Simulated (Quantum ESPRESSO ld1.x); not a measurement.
Problem. Fm XII, 89 electrons, occupied as [Hg] 5f6 6p2 6d1 (not the ground configuration). All-electron calculation, scalar-relativistic Kohn-Sham, LDA (Slater exchange, VWN5 correlation), spin-polarised, spherical densities, point nucleus; open shells are filled with parallel spins first. Program: ld1.x of Quantum ESPRESSO 7.5. Some entries of the table are withheld. Estimate them.

| orbital | occ. | eigenvalue (eV) | <r> (bohr) |
|---|---|---|---|
| 1s up | 1 | -143090.042 | 0.01197 |
| 1s down | 1 | -143089.876 | 0.01197 |
| 2s up | 1 | -27810.608 | 0.05023 |
| 2s down | 1 | -27810.373 | 0.05023 |
| 2p up | 3 | -22339.897 | 0.04812 |
| 2p down | 3 | -22339.637 | 0.04812 |
| 3s up | 1 | -7351.964 | 0.1300 |
| 3s down | 1 | -7350.661 | 0.1300 |
| 3p up | 3 | -5864.324 | 0.1364 |
| 3p down | 3 | -5862.950 | 0.1364 |
| 3d up | 5 | -4748.569 | 0.1247 |
| 3d down | 5 | -4747.408 | 0.1247 |
| 4s up | 1 | -2105.592 | 0.2791 |
| 4s down | 1 | -2104.532 | 0.2791 |
| 4p up | 3 | -1621.785 | 0.3048 |
| 4p down | 3 | -1620.769 | 0.3048 |
| 4d up | 5 | -1197.031 | 0.3149 |
| 4d down | 5 | -1195.911 | 0.3147 |
| 4f up | 7 | -767.655 | 0.3043 |
| 4f down | 7 | -766.202 | 0.3041 |
| 5s up | 1 | -635.983 | 0.5634 |
| 5s down | 1 | -631.960 | 0.5622 |
| 5p up | 3 | -479.110 | 0.6371 |
| 5p down | 3 | -474.312 | 0.6354 |
| 5d up | 5 | -330.865 | 0.7240 |
| 5d down | 5 | -325.431 | 0.7213 |
| 6s up | 1 | (1) | 1.123 |
| 6s down | 1 | (2) | 1.124 |
| 5f up | 6 | -190.070 | 0.8905 |
| 6p up | 2 | -187.592 | 1.296 |
| 5f down | 0 | -183.972 | 0.8874 |
| 6p down | 0 | -181.399 | 1.304 |
| 6d up | 1 | -139.964 | (3) |
| 6d down | 0 | -134.718 | (4) |

Solution. 
(1) 6s up eigenvalue (eV): -235.363
(2) 6s down eigenvalue (eV): -228.854
(3) 6d up <r> (bohr): 1.538
(4) 6d down <r> (bohr): 1.563

The calculation behind this needed 1 s of wall time on one thread (processor not recorded).
